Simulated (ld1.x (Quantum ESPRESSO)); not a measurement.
## berkelium PAW: all-electron and pseudo phase curves

berkelium (Bk), PAW, made with ld1.x (Quantum ESPRESSO) 7.5 (PBEsol, fully relativistic). Core [Xe] 4f14 5d10 6s2, reference 5f9 6p6 6d0 7s1 7p0 (charge +1). Waves: 7s (bound): rcut 3.55, rcutus 3.75 bohr; 7s channel at 0.05 Ry: rcut 3.55, rcutus 3.75 bohr; 6p (bound): rcut 2.25, rcutus 2.60 bohr; 7p (bound, empty): rcut 2.25, rcutus 2.60 bohr; 6d (bound, empty): rcut 3.55, rcutus 4.05 bohr; 6d channel at 3.55 Ry: rcut 3.55, rcutus 4.05 bohr; 5f (bound): rcut 0.80, rcutus 1.00 bohr; 5f channel at -0.1 Ry: rcut 0.80, rcutus 1.00 bohr. Local part: all-electron potential smoothed inside 3.00 bohr (lloc = -2). Core correction: Bessel-smoothed model core inside 0.50 bohr. Augmentation charge: BESSEL, radius 0.90 bohr.

Open shells are filled in proportion to 2j + 1 (rel_dist='average').

The phase is arctan(r·u′/u) with u = r·R(r), unwrapped; energies in Ry, scanned from -4 to 5 Ry. A pole is an energy at which the radial function vanishes at the test radius. The pseudo phase is shifted by a multiple of π to meet the all-electron one at the reference energy, and phase errors are pseudo minus all-electron; the curves can meet again beyond the range given. Levels narrower than the energy grid can be missing from the lists of poles.

Question: For each channel, where are the poles, and over which energies does the pseudopotential scatter like the atom?

Answer:

| channel | radius (bohr) | reference energy (Ry) | poles, all-electron | poles, pseudo | unbroken range about the reference energy with phases within 0.05 rad | phase error 1 Ry above the reference energy (rad) |
| --- | --- | --- | --- | --- | --- | --- |
| s | 4.40 | -0.68 | -0.28, 2.72 | -0.28, 1.76, 2.95 | below 0.9 | -0.000 |
| p1/2 | 4.40 | -0.43 | -2.90, 0.26, 3.42 | -2.90, 0.26, 3.38 | below 4.9 | -0.000 |
| p3/2 | 4.40 | -0.35 | -2.01, 0.65, 4.06 | -2.01, 0.64, 3.99 | below 2.1 | -0.000 |
| d3/2 | 4.40 | -0.51 | -0.35, 1.85 | -0.33, 2.33 | -0.6 to -0.2 | +0.725 |
| d5/2 | 4.40 | -0.47 | -0.28, 1.96 | -0.26, 2.30 | -0.6 to -0.1 | +0.531 |
| f5/2 | 4.40 | -0.79 | 1.24, 4.01 | 1.24, 4.14 | below 2.2 | +0.000 |

The ghost test of this file was not conclusive.

Phases in the d5/2 channel:

```csv
E (Ry),all-electron,pseudo
-4.00,1.451,1.452
-3.52,1.442,1.443
-3.04,1.431,1.433
-2.56,1.415,1.419
-2.08,1.394,1.399
-1.60,1.359,1.367
-1.12,1.286,1.300
-0.64,0.787,0.832
-0.16,-1.673,-1.638
0.32,-2.011,-1.825
0.80,-3.899,-2.201
1.28,-4.547,-4.081
1.76,-4.678,-4.566
2.24,-4.753,-4.700
2.72,-4.830,-4.799
3.20,-4.993,-4.977
3.68,-6.454,-6.432
4.16,-7.616,-7.586
4.64,-7.754,-7.729
```

The run behind this needed 2.4 s of wall time on one thread (processor not recorded).
